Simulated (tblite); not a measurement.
H8NSi3, charge +1, singlet, at a GFN2-xTB geometry (a state made from the parent by changing its charge); GFN1-xTB (tblite 0.6.0).

tblite was given this input:
```
$ tblite run mol.xyz --method gfn1 --charge 1 --spin 0 --guess eeq --json tblite.json --no-restart

# file mol.xyz
12

Si    -1.55075313     0.89716388    -0.06912409
N     -0.10998865     0.06363220    -0.00490269
Si     0.01475963    -1.74910214    -0.26822658
Si     1.50349821     0.87073790     0.33590221
H     -2.77609335     0.16803312    -0.33254431
H     -1.54522544     2.33199805     0.13992357
H      0.78229816    -1.87956521    -1.50035757
H     -1.37520083    -2.18525342    -0.38689204
H      0.69207057    -2.24524977     0.92246084
H      1.91513349     0.31900846     1.62059431
H      1.18338014     2.29622827     0.37834173
H      2.34849174     0.48618017    -0.78692921
```

Question: Predict the main parts of the log of this tblite run.

Answer: 
```
xTB calculator
 | screened Coulomb repulsion
 | Coulomb electrostatics
 |  * isotropic Klopman-Ohno-Mataga-Nishimoto electrostatics
 |  * onsite third-order electrostatics
 | DFT-D3(BJ) dispersion correction

halogen bonding energy    0.0000000000000E+00 Eh
repulsion energy          1.1105520789792E-01 Eh
dispersion energy        -5.1215559786608E-03 Eh
number of electrons       2.4000000000000E+01 e
integral cutoff           2.8146159136829E+01 bohr

------------------------------------------------------------
  cycle        total energy    energy error   density error
------------------------------------------------------------
      1     -12.61649644732  -1.2722430E+01   4.2391463E-01
      2     -12.68730140258  -7.0804955E-02   2.1749343E-01
      3     -12.68151775510   5.7836475E-03   7.6162052E-02
      4     -12.69255920628  -1.1041451E-02   2.3809922E-02
      5     -12.69386006399  -1.3008577E-03   8.6788935E-03
      6     -12.69398354746  -1.2348347E-04   5.7935654E-03
      7     -12.69404839648  -6.4849020E-05   2.5570835E-03
      8     -12.69406085065  -1.2454168E-05   1.6775074E-03
      9     -12.69407009564  -9.2449900E-06   8.4550330E-05
     10     -12.69407011667  -2.1027104E-08   3.1234651E-05
     11     -12.69407011951  -2.8474982E-09   7.4731341E-06
------------------------------------------------------------

electronic energy        -1.2800003771433E+01 Eh
total energy             -1.2694070119513E+01 Eh

Post processing:
 | Mayer-Wiberg bond orders

[Info] JSON dump of results written to 'tblite.json'
```
